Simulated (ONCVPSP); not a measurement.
# Plane-wave convergence, ONCV potential for Fm (Z = 100)

```json
{
 "Element": "fermium",
 "Generator": "ONCVPSP 4.0.1",
 "Type": "optimised norm-conserving Vanderbilt (ONCV)",
 "Functional": "PW91",
 "Relativity": "scalar-relativistic",
 "Frozen core": "[Xe] 4f14",
 "Valence charge": "32",
 "Reference configuration": "5d10 5f12 6s2 6p6 7s2",
 "Partial waves": "6s+7s: rc 1.95 bohr, ncon 4, nbas 7, qcut 7.3 1/bohr, 2 projectors; 6p: rc 1.60 bohr, ncon 3, nbas 8, qcut 5 1/bohr, 2 projectors, debl 1.3 Ha; 5d: rc 1.30 bohr, ncon 4, nbas 9, qcut 11.2 1/bohr, 2 projectors, debl 1.9 Ha; 5f: rc 1.25 bohr, ncon 4, nbas 9, qcut 14.1 1/bohr, 2 projectors, debl 0.7 Ha",
 "Local potential": "polynomial inside 0.85 bohr (lpopt 1, dvloc0 2 Ha)",
 "Core correction": "none"
}
```

In the d channel the program set the typed energies aside and used -5.018, 0.250 Ha.

Q: For each optimised wave give the share of its norm inside rc, the residual kinetic energy above qcut (Ha) and the cutoffs (Ha) for errors of 10, 1, 0.1 and 0.01 mHa per electron.

A:

```csv
wave,norm inside rc,residual KE,10 mHa,1 mHa,0.1 mHa,0.01 mHa
6s,0.946,2.6e-07,13.2,17.1,20.1,22.6
7s,0.049,1.1e-07,10.2,15.3,19.0,22.1
6p,0.548,2.8e-03,8.9,30.8,91.2,not reached
p projector 2,0.099,1.3e-03,5.2,13.2,40.3,120.3
5d,0.972,2.0e-05,45.5,52.5,58.5,79.4
d projector 2,0.089,1.3e-05,40.5,49.9,57.1,64.5
5f,0.688,9.4e-07,62.4,74.3,83.7,91.2
f projector 2,0.028,4.3e-08,43.7,59.7,72.5,82.6
```

The occupied waves need 74 Ha and 91 Ha for 1 and 0.1 mHa. Note: ghosts flagged at negative energy: s at -394.1 eV, p at -72.0 eV; no localised positive-energy state flagged. A true bound ghost makes a file unfit for plane-wave use.

The ONCVPSP run behind this needed 6.1 s of wall time on one thread (processor not recorded).
